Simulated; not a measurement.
The numbers below are computed, except where a source is named.
Cn I, configuration [Rn] 5f14 6d10 7s2 (a chosen configuration; the ground configuration is not known).

Level of theory: scalar-relativistic Kohn-Sham, LDA (Slater exchange, VWN5 correlation), spin-polarised, spherical densities, point nucleus; hard spherical wall at 1.5 bohr (a radial shooting solver on a logarithmic mesh with Libxc functionals).

Energy parts (hartree):
| part | energy |
|---|---|
| total | -46960.2678 |
| kinetic | 63850.0801 |
| electron-nucleus | -127582.4190 |
| Hartree | 17449.5804 |
| exchange-correlation | -677.5094 |

Orbitals (lengths in bohr, moments of r in powers of bohr):
| orbital | occ. | eigenvalue (hartree) | <r^2> |
|---|---|---|---|
| 1s | 2 | -7108.161 | 0.0001385 |
| 2s | 2 | -1441.049 | 0.002018 |
| 2p | 6 | -1071.238 | 0.002133 |
| 3s | 2 | -380.0650 | 0.01319 |
| 3p | 6 | -281.7093 | 0.01604 |
| 3d | 10 | -223.8200 | 0.01371 |
| 4s | 2 | -103.1295 | 0.05918 |
| 4p | 6 | -71.48484 | 0.07593 |
| 4d | 10 | -49.51975 | 0.08216 |
| 4f | 14 | -29.05982 | 0.07464 |
| 5s | 2 | -21.90275 | 0.2324 |
| 5p | 6 | -11.62274 | 0.3218 |
| 5d | 10 | -3.88011 | 0.4231 |
| 6s | 2 | 0.41314 | 0.8240 |
| 5f | 14 | 3.18235 | 0.5754 |
| 6p | 6 | 3.92026 | 0.9471 |
| 6d | 10 | 7.56991 | 0.9867 |
| 6f | 0 | 11.93607 | 0.9367 |
| 7s | 2 | 13.03572 | 0.9836 |
| 7p | 0 | 17.80745 | 0.9553 |
| 7d | 0 | 22.27043 | 0.9218 |

The highest occupied level is 7s at 354.72 eV. The configuration is held as typed, so some empty levels lie below it. The density falls to 0.001 e/bohr^3 at r = 1.49 bohr. Summed over all electrons, <r^2> = 36.56 bohr^2, which gives a Langevin (diamagnetic) susceptibility term of -29 x 10^-6 cm^3/mol. The pressure on the wall is 287000 GPa.

Time and hardware: the calculation behind this took 0.49 s of wall time on one thread (processor not recorded).
